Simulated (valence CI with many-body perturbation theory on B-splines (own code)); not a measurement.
E1 transitions of Ra V

Calculated by configuration interaction combined with many-body perturbation theory (CI+MBPT): six valence electrons over a frozen Dirac-Fock core [Xe] 4f14 5d10, radial functions for each j: 9 s, 9 p, 8 d, 6 f, 3 g, 1 h, with the one-electron correlation potential Σ1 (screened to all orders), the two-electron term Σ2, the three-electron term Σ3, Breit, model QED; selected single and double excitations, second order for the rest, scaled by the run's own slope (own B-spline code, finite nucleus).

With an open or low-lying f shell, different configurations can be misplaced against each other by up to about 5,000 cm⁻¹. No measured spectrum was set against this ion. As an estimate, levels hold to about 250 cm⁻¹ or 0.2 % of their energy and the worst to 1 %, as in measured heavy ions of charge 2 to 7; those with d or f electrons hold less well. Among the levels kept, up to 730 cm⁻¹ of a level comes from second order outside the variational space, and about a tenth of that is noise between levels of different J, which matters for small intervals.

Lines 101 to 137 of 137 in falling wavelength, among levels below 202730 cm⁻¹, chosen from the strongest by gf and those to the six lowest levels. Wavelengths and rates use the calculated energies, so an error of 300 cm⁻¹ moves a line at 974.0 Å by 0.29 % and its rate by three times that or more. Electric multipoles are in the length gauge, E1 and E2 with the static RPA response of the core. Weak lines are less certain than strong ones. Lines between different terms over intervals too small for the method are left out, as are lines whose strength nearly cancels. The highest levels of a list are the least certain.

Levels are named by their leading jj configuration (3d3/2^4 stands for four electrons in 3d with j = 3/2), which in mixed levels can hold well under half, so a name can repeat and another be missing. Letters in brackets count levels of one name in rising energy.

```csv
λ vac (Å),Upper,Lower,A (s⁻¹),log gf,Branch %
974.0,(6s^2 6p1/2^2 6p3/2 6d3/2) J=0,(6s^2 6p1/2 6p3/2^3) J=1,6.91e+06,-3.01,100.0
954.2,(6s^2 6p1/2^2 6p3/2 6d5/2) J=2,(6s^2 6p1/2 6p3/2^3) J=1,1.67e+07,-1.94,1.3
895.5,(6s^2 6p1/2^2 6p3/2 6d5/2) J=1,(6s^2 6p1/2 6p3/2^3) J=2,2.83e+06,-2.99,0.3
880.4,(6s^2 6p1/2^2 6p3/2 6d5/2) J=3,(6s^2 6p1/2 6p3/2^3) J=2,3.23e+06,-2.58,0.0
859.3,(6s^2 6p1/2^2 6p3/2 7s) J=2 [a],(6s^2 6p1/2 6p3/2^3) J=2,1.98e+07,-1.96,74.0
843.8,(6s^2 6p1/2^2 6p3/2 6d5/2) J=1,(6s^2 6p1/2 6p3/2^3) J=1,2.03e+07,-2.19,2.2
833.9,(6s^2 6p1/2^2 6p3/2 7s) J=2 [b],(6s^2 6p1/2 6p3/2^3) J=2,3.58e+07,-1.73,0.5
811.6,(6s^2 6p1/2^2 6p3/2 7s) J=2 [a],(6s^2 6p1/2 6p3/2^3) J=1,4.37e+06,-2.67,16.3
802.1,(6s^2 6p1/2^2 6p3/2 7s) J=1,(6s^2 6p1/2 6p3/2^3) J=2,4.46e+07,-1.89,0.3
788.9,(6s^2 6p1/2^2 6p3/2 7s) J=2 [b],(6s^2 6p1/2 6p3/2^3) J=1,4.01e+07,-1.73,0.5
780.0,(6s 6p1/2^2 6p3/2^3) J=1,(6s^2 6p1/2 6p3/2^3) J=2,1.51e+08,-1.38,3.3
760.4,(6s^2 6p1/2^2 6p3/2 7s) J=1,(6s^2 6p1/2 6p3/2^3) J=1,1.36e+06,-3.45,0.0
740.5,(6s 6p1/2^2 6p3/2^3) J=1,(6s^2 6p1/2 6p3/2^3) J=1,3.03e+07,-2.13,0.7
728.5,(6s^2 6p1/2^2 6p3/2 6d3/2) J=1,(6s^2 6p1/2^2 6p3/2^2) J=0,4.72e+07,-1.95,7.5
721.5,(6s^2 6p1/2 6p3/2^2 6d3/2) J=2,(6s^2 6p1/2 6p3/2^3) J=2,1.13e+07,-2.36,1.4
715.2,(6s^2 6p1/2 6p3/2^2 6d3/2) J=1,(6s^2 6p1/2 6p3/2^3) J=2,3.59e+08,-1.08,18.1
707.8,(6s^2 6p1/2 6p3/2^2 6d3/2) J=3,(6s^2 6p1/2 6p3/2^3) J=2,3.10e+07,-1.79,3.0
694.4,(6s^2 6p1/2 6p3/2^2 6d5/2) J=3,(6s^2 6p1/2 6p3/2^3) J=2,2.50e+07,-1.90,62.1
689.7,(6s^2 6p1/2 6p3/2^2 6d3/2) J=0,(6s^2 6p1/2 6p3/2^3) J=1,3.66e+08,-1.58,100.0
687.5,(6s^2 6p1/2 6p3/2^2 6d3/2) J=2,(6s^2 6p1/2 6p3/2^3) J=1,1.09e+06,-3.41,0.1
681.8,(6s^2 6p1/2 6p3/2^2 6d3/2) J=1,(6s^2 6p1/2 6p3/2^3) J=1,2.20e+07,-2.34,1.1
674.2,(6s^2 6p1/2^2 6p3/2 6d3/2) J=2,(6s^2 6p1/2^2 6p3/2^2) J=2,1.98e+08,-1.17,99.1
664.0,(6s^2 6p1/2^2 6p3/2 6d3/2) J=1,(6s^2 6p1/2^2 6p3/2^2) J=2,5.83e+08,-0.94,92.1
661.2,(6s^2 6p1/2^2 6p3/2 6d3/2) J=3,(6s^2 6p1/2^2 6p3/2^2) J=2,2.84e+08,-0.88,99.8
648.5,(6s^2 6p1/2^2 6p3/2 6d5/2) J=2,(6s^2 6p1/2^2 6p3/2^2) J=2,1.28e+09,-0.39,98.1
647.0,(6s^2 6p1/2^2 6p3/2 6d5/2) J=1,(6s^2 6p1/2^2 6p3/2^2) J=0,8.78e+08,-0.78,94.1
596.8,(6s^2 6p1/2^2 6p3/2 7s) J=1,(6s^2 6p1/2^2 6p3/2^2) J=0,3.75e+09,-0.22,29.0
588.8,(6s^2 6p1/2^2 6p3/2 6d5/2) J=3,(6s^2 6p1/2^2 6p3/2^2) J=2,1.05e+10,0.58,100.0
584.4,(6s 6p1/2^2 6p3/2^3) J=1,(6s^2 6p1/2^2 6p3/2^2) J=0,4.34e+09,-0.18,95.8
567.6,(6s^2 6p1/2^2 6p3/2 7s) J=2 [b],(6s^2 6p1/2^2 6p3/2^2) J=2,7.29e+09,0.25,99.0
552.8,(6s^2 6p1/2^2 6p3/2 7s) J=1,(6s^2 6p1/2^2 6p3/2^2) J=2,9.10e+09,0.10,70.6
547.3,(6s^2 6p1/2 6p3/2^2 6d3/2) J=1,(6s^2 6p1/2^2 6p3/2^2) J=0,1.23e+09,-0.78,61.9
542.1,(6s 6p1/2^2 6p3/2^3) J=1,(6s^2 6p1/2^2 6p3/2^2) J=2,9.92e+06,-2.88,0.2
513.2,(6s^2 6p1/2 6p3/2^2 6d3/2) J=2,(6s^2 6p1/2^2 6p3/2^2) J=2,7.87e+08,-0.81,98.4
510.0,(6s^2 6p1/2 6p3/2^2 6d3/2) J=1,(6s^2 6p1/2^2 6p3/2^2) J=2,3.74e+08,-1.36,18.9
506.3,(6s^2 6p1/2 6p3/2^2 6d3/2) J=3,(6s^2 6p1/2^2 6p3/2^2) J=2,1.01e+09,-0.56,97.0
499.4,(6s^2 6p1/2 6p3/2^2 6d5/2) J=3,(6s^2 6p1/2^2 6p3/2^2) J=2,1.50e+07,-2.40,37.4
```

Q: How does gf follow from A for the line at 895.5 Å?

A: gf = 1.4992 × (2J+1)_upper × A / σ², with σ = 111669 cm⁻¹ and 2J+1 = 3: gf = 0.00102.

Cost: the run behind this took 42 min of wall time on one thread of Intel Xeon at 2.3 GHz. The host was shared with other jobs, which can slow a run.
